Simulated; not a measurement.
Reactions of `N[SiH2]S[SiH3]`.

Calculated with an electronic-structure code (gas phase, PBE0-D4/def2-TZVP geometries, no zero-point term in ΔE). CCSD(T)/CBS is the MP2 limit (def2-TZVPP, def2-QZVPP) plus CCSD(T) − MP2 in def2-TZVPP, frozen cores. This one scheme is used for every species. Functionals use def2-TZVPP. B3LYP here is the variant with VWN-RPA as its local correlation; programs differ in this. For Ge outer-core shells are correlated without core-valence functions, which leaves a few kJ/mol of doubt a bond. Scalar relativity is left out up to krypton. Each species was taken in one conformer, which may not be the lowest.

| reaction | B3LYP-D4 (kJ/mol) | HF/CBS(def2) (kJ/mol) |
| --- | --- | --- |
| `N[SiH2]S[SiH3]` + H₂O → `O[SiH2]S[SiH3]` + NH₃ | -47 | -51 |
| `N[SiH2]S[SiH3]` + `B[CH2][GeH3]` → `BC[SiH2]S[SiH3]` + `[NH2][GeH3]` | 47 | 59 |
| `N[SiH2]S[SiH3]` + `[SiH3]S` → `[SiH3]S[SiH2]S[SiH3]` + NH₃ | -22 | 7 |
| `N[SiH2]S[SiH3]` → `N[SiH]([SiH3])S` | 60 | 73 |
| `N[SiH2]S[SiH3]` + `N[SiH2]O[SiH3]` → `[SiH3]N[SiH2]O[SiH3]` + `N[SiH2]S` | 6 | 0 |
| `N[SiH2]S[SiH3]` + `C=NC=N` → `C=N/C=N/[SiH3]` + `N[SiH2]S` | 21 | 13 |
| `N[SiH2]S[SiH3]` + CH₃OH → `N[SiH2]CO` + `[SiH3]S` | 82 | 89 |

(1) Give the CCSD(T)/CBS values in the same order. (Best estimate.)

Largest T1 diagnostic: 0.015, for `C=N/C=N/[SiH3]`.

## Answers

(1) The calculation gave: -43, 48, -23, 66, 8, 27, 85 kJ/mol.

Wall-clock times of runs on species here (3 to 14 atoms): PBE0-D4/def2-TZVPP single point (17 runs), 0.2 to 6 s each on 2 to 4 threads, plus one NVIDIA H100 GPU for 2 of the runs; PBE0-D4/def2-TZVP vibrational analysis (11 runs), 0.8 s to 3.1 min each on 2 to 4 threads. They ran on various AMD EPYC, Arm Neoverse and Intel Xeon processors (where recorded). Some hosts and some GPUs were shared, so the times are rough. The program was a development build.
